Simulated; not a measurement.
Reactions of CH₈GeOSi (`O[SiH2][CH2][GeH3]`).

Isolated molecules relaxed with PBE0-D4/def2-TZVP; ΔE leaves out vibrations. CCSD(T)/CBS adds triple-zeta CCSD(T) − MP2 to the extrapolated MP2 energy (def2 sets, frozen cores). This one scheme is used for every species. DFT in def2-TZVPP. B3LYP here is the variant with VWN-RPA as its local correlation; programs differ in this. No spin–orbit coupling; open shells (•) take unrestricted orbitals. For Ge outer-core shells are correlated without core-valence functions, which leaves a few kJ/mol of doubt a bond. Scalar relativity is left out up to krypton. Each species was taken in one conformer, which may not be the lowest.

```
                                                                       reaction  r2SCAN-D4 (eV)  ωB97M-V (eV)  B3LYP-D4 (eV)
      `O[SiH2][CH2][GeH3]` + `C=C[SiH3]` → `C=C([SiH3])[SiH2]O` + `[CH3][GeH3]`           -0.04         -0.02          -0.05
                             `O[SiH2][CH2][GeH3]` → `[CH2][GeH3]`• + `O[SiH2]`•            3.82          4.20           3.92
                                   `O[SiH2][CH2][GeH3]` → `O[CH]([SiH3])[GeH3]`            2.24          2.24           2.19
                        `O[SiH2][CH2][GeH3]` + H–F → `F[SiH2][CH2][GeH3]` + H₂O           -0.50         -0.49          -0.49
  `O[SiH2][CH2][GeH3]` + `N=C1O[SiH2]1` → `[GeH3]/[N]=C1\O[SiH2]1` + `C[SiH2]O`           -0.23         -0.20          -0.26
                    `O[SiH2][CH2][GeH3]` + `C#CC` → `CC#[C][GeH3]` + `C[SiH2]O`           -0.32         -0.28          -0.30
                                        `O[SiH2][CH2][GeH3]` → `CO[SiH2][GeH3]`            0.78          0.84           0.71
`O[SiH2][CH2][GeH3]` + `[SiH3]N[SiH3]` → `[SiH3][N]([SiH3])[GeH3]` + `C[SiH2]O`           -0.22         -0.22          -0.24
                        `O[SiH2][CH2][GeH3]` + `SS` → `S[S][GeH3]` + `C[SiH2]O`           -0.62         -0.57          -0.62
                     `O[SiH2][CH2][GeH3]` → `[CH2]` (triplet) + `O[SiH2][GeH3]`            4.53          4.84           4.67
```

Q: Give the CCSD(T)/CBS values in the same order. (Estimate.)

A: the program gave: -0.01, 4.20, 2.27, -0.49, -0.20, -0.27, 0.87, -0.23, -0.55, 4.82 eV.

Largest T1 diagnostic: 0.017, for `N=C1O[SiH2]1`.

Wall-clock times of runs on species here (2 to 13 atoms): PBE0-D4/def2-TZVPP single point (22 runs), 0.15 to 11 s each; r2SCAN-D4/def2-TZVPP single point (22 runs), 0.45 to 14 s each; PBE0-D4/def2-TZVP relaxation (22 runs), 0.76 s to 2.6 min each; PBE0-D4/def2-TZVP vibrational analysis (19 runs), 0.8 s to 4.9 min each. They ran on 2 to 4 threads of various AMD EPYC, Arm Neoverse and Intel Xeon processors (where recorded). Some hosts were shared with other jobs. The program was a development build.
